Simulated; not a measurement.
Ideal-gas functions of `F[SiH]1[SiH2][GeH2]1` at 298.15 K and 1 bar, from a frequency run at PBE0-D4/def2-TZVP.

Molar mass 152.82 g/mol, point group C1 (symmetry number 1), electronic degeneracy 1, moments of inertia 141.757, 268.34, 373.11 u Å². Harmonic wavenumbers (cm⁻¹, unscaled): 120, 138, 262, 268, 301, 340, 424, 452, 541, 592, 604, 678, 778, 822, 880, 913, 2145, 2168, 2213, 2220, 2241.

Use S(trans) = R[1.5 ln M + 2.5 ln T − 1.1517]; rotational temperatures θ = 24.2544 K / I; S(rot) = R[ln(√π/σ · √(T³/θAθBθC)) + 1.5]; for each mode x = 1.438777 ν̃/T, S = R[x/(eˣ − 1) − ln(1 − e⁻ˣ)] and H = RT x/(eˣ − 1); 1 cm⁻¹ = 0.0119627 kJ/mol; R = 8.31446 J/(mol·K).

Question: By hand: the entropy, in J/(mol·K).

Answer: Translation 171.6. Rotation: θ = 0.1711, 0.0904, 0.065 K, giving 117.0. Vibration, mode by mode: 12.97, 11.85, 6.90, 6.73, 5.91, 5.07, 3.68, 3.30, 2.36, 1.94, 1.85, 1.39, 0.95, 0.80, 0.63, 0.55, 0.00, 0.00, 0.00, 0.00, 0.00, in all 66.9. Electronic 0.0. Sum 355.5 J/(mol·K).

Question: By hand: H − E and G − E in kJ/mol, counted from the electronic energy.

Answer: Zero-point energy ½ × 19100 × 0.0119627 = 114.2; thermal vibration 11.9; translation, rotation and pV give 4 RT = 9.9. H − E = 136.0 kJ/mol, and G − E = 136.0 − 298.15 × 355.5/1000 = 30.0 kJ/mol.

Vibration gives 19 % of the entropy, 24.8 J/(mol·K) of it from the modes under 150 cm⁻¹: soft modes count most, and the harmonic formula is weakest for them. The sum counts one conformer and one mirror image; others add a mixing term.

Wall times of runs on this molecule (9 atoms): PBE0-D4/def2-TZVP relaxation, 22 s; PBE0-D4/def2-TZVP vibrational analysis, 1.9 min. They ran on 4 threads of Arm Neoverse V1. The hosts were shared, so the times are rough. The program was a development build.
